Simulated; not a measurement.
An input meant for Ta2N2⁺ (charge 1, doublet).

```yaml
crystal:
  periodic: [false, false, false]
  atoms:
    - {symbol: Ta, position_ang: [1.352859, 0.013257, -0.058950]}
    - {symbol: Ta, position_ang: [-1.352814, -0.013334, 0.059941]}
    - {symbol: N, position_ang: [-0.008548, 1.277373, 0.092082]}
    - {symbol: N, position_ang: [0.008503, -1.277306, -0.093083]}
basis:
  gaussian: {orbitals: def2-mTZVPP, fitting: {mean_field: cc-pVTZ-jkfit}, final_grid: {core_spheres: 8, valence_spheres: 7, degree: 23}}
total_charge: 1
magnetization: {spin_polarized: true, initial_magnetization: 1}
hamiltonian: {xc: {name: HF}}
scf: {omitted_lower_state_checks: [starts]}
```

```sh
$ dft run in.yaml --threads 4 --pin off --events-out ev --progress --plain --max-ram 3916MiB
```

(1) Predict how the program answers.

Results:

(1) The program refused the input.
```
Functional definition: HF
Error: [file] the basis set cc-pVTZ-JKFIT has no functions for Ta
```

The run behind this (4 atoms in its input) lasted 0.05 s of wall time on 4 threads of Arm Neoverse V2. The host was shared, so the time is rough. The program was a development build.
